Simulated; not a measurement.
Reactions of CH$_{4}$F$_{2}$Si, SMILES `FC[SiH2]F`.

Isolated molecules relaxed with PBE0-D4/def2-TZVP; ΔE leaves out vibrations. CCSD(T)/CBS is the MP2 limit (def2-TZVPP, def2-QZVPP) plus CCSD(T) − MP2 in def2-TZVPP, frozen cores. This one scheme is used for every species. Each species was taken in one conformer, which may not be the lowest. Close contacts that the SMILES don't draw, and that count in the energies: F···Al 2.06 Å in `[CH3][AlH][SiH2]CF`.

(1) Order these by ΔE at CCSD(T)/CBS, lowest first. (Estimate.)
A. `FC[SiH2]F` + `OBS` → `F[SiH2]OBS` + `CF`
B. `FC[SiH2]F` + `O=CO` → `O=CO[SiH2]F` + `CF`
C. `FC[SiH2]F` + `CB[SiH]1C[SiH2]1` → `F[SiH2][SiH]1C[SiH2]1` + `CBCF`
D. `FC[SiH2]F` + `O[SiH3]` → `FC[SiH2]O[SiH3]` + H–F
E. `FC[SiH2]F` + NH₃ → `NC[SiH2]F` + H–F
F. `FC[SiH2]F` + `BN` → `BN[SiH2]F` + `CF`
G. `FC[SiH2]F` + `[CH3][AlH2]` → `[CH3][AlH][SiH2]CF` + H–F

Largest T1 diagnostic: 0.016, for `O=CO`.

Results:

(1) A (-1.35 eV), B (-1.20 eV), F (-0.83 eV), E (-0.29 eV), C (+0.06 eV), D (+0.17 eV), G (+1.02 eV).

Wall times of runs on species here: CCSD(T)/def2-TZVPP single point (18 runs), 0.25 s to 14 min each. They ran on 2 to 4 threads of various AMD EPYC, Arm Neoverse and Intel Xeon processors (where recorded). Some shared hosts; development build.
